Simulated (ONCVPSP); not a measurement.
Logarithmic derivatives: Es, ONCV

```
Element                 : einsteinium
Generator               : ONCVPSP 4.0.1
Type                    : optimised norm-conserving Vanderbilt (ONCV)
Functional              : PBE
Relativity              : fully relativistic
Frozen core             : [Xe] 4f14 5d10
Valence charge          : 21
Reference configuration : 5f11 6s2 6p6 6d0.5 7s1.5
Partial waves           : 6s+7s: rc 2.05 bohr, ncon 4, nbas 7, qcut 4.6 1/bohr, 2 projectors; 6p: rc 1.60 bohr, ncon 4, nbas 9, qcut 4.4 1/bohr, 2 projectors, debl 1.4 Ha; 6d: rc 3.95 bohr, ncon 4, nbas 9, qcut 3.3 1/bohr, 2 projectors, debl 3 Ha; 5f: rc 1.30 bohr, ncon 4, nbas 8, qcut 12 1/bohr, 2 projectors, debl 4 Ha
Local potential         : polynomial inside 1.20 bohr (lpopt 5, dvloc0 -2 Ha)
Core correction         : Teter function, fcfact 2.5, rcfact 1.75
```

Open shells are filled in proportion to 2j + 1.

The phase is arctan(r·R′/R) of the radial function R(r), unwrapped; energies in Ha, scanned from -4 to 5 Ha. A pole is an energy at which the radial function vanishes at the test radius. The pseudo phase is shifted by a multiple of π to meet the all-electron one at the reference energy, and phase errors are pseudo minus all-electron; the curves can meet again beyond the range given. Levels narrower than the energy grid can be missing from the lists of poles.

Q: For each channel, where are the poles, and over which energies does the pseudopotential scatter like the atom?

A:

```csv
channel,radius (bohr),reference energy (Ha),"poles, all-electron","poles, pseudo",unbroken range about the reference energy with phases within 0.05 rad,phase error 1 Ha above the reference energy (rad)
s,2.08,-0.15,"-1.84, 4.62","-1.84, 4.46",the whole range,-0.001
p3/2,1.63,-0.79,2.23,2.25,the whole range,-0.000
p1/2,1.63,-1.29,0.61,"0.61, 3.68",below 3.2,-0.000
d5/2,4.01,-0.02,"0.15, 1.50, 3.76","0.15, 0.69, 1.67, 3.88",below 0.4,-3.060
d3/2,4.01,-0.03,"0.11, 1.43, 3.66","0.11, 1.67, 3.79",below 0.4,+0.082
f7/2,1.32,-0.13,1.50,1.50,the whole range,+0.000
f5/2,1.32,-0.20,1.34,1.34,the whole range,+0.000
```

Note: ghosts flagged at negative energy: s at -123.6 eV; GHOST(+) flagged for d5/2 at 18.8 eV, p3/2 at 29.9 eV, d3/2 at 36.3 eV, p1/2 at 101.1 eV. A true bound ghost makes a file unfit for plane-wave use.

Phases in the p1/2 channel:

```csv
E (Ha),all-electron,pseudo
-3.98,1.105,1.104
-3.74,1.055,1.054
-3.50,0.990,0.989
-3.26,0.901,0.900
-3.02,0.776,0.775
-2.78,0.593,0.592
-2.54,0.323,0.322
-2.30,-0.043,-0.043
-2.06,-0.439,-0.440
-1.82,-0.765,-0.765
-1.58,-0.993,-0.993
-1.34,-1.147,-1.147
-1.10,-1.256,-1.256
-0.86,-1.334,-1.334
-0.62,-1.394,-1.394
-0.38,-1.442,-1.442
-0.14,-1.481,-1.481
0.10,-1.514,-1.514
0.34,-1.542,-1.542
0.58,-1.567,-1.568
0.82,-1.591,-1.591
1.06,-1.612,-1.613
1.30,-1.633,-1.633
1.54,-1.653,-1.654
1.78,-1.674,-1.674
2.02,-1.694,-1.696
2.26,-1.716,-1.718
2.50,-1.739,-1.743
2.74,-1.764,-1.772
2.98,-1.792,-1.809
3.22,-1.824,-1.866
3.46,-1.862,-2.043
3.70,-1.907,-4.755
3.94,-1.964,-4.958
4.18,-2.037,-5.042
4.42,-2.135,-5.121
4.66,-2.272,-5.216
4.90,-2.470,-5.341
```

Run time: the ONCVPSP run behind this took 12 s of wall time on one thread (processor not recorded).
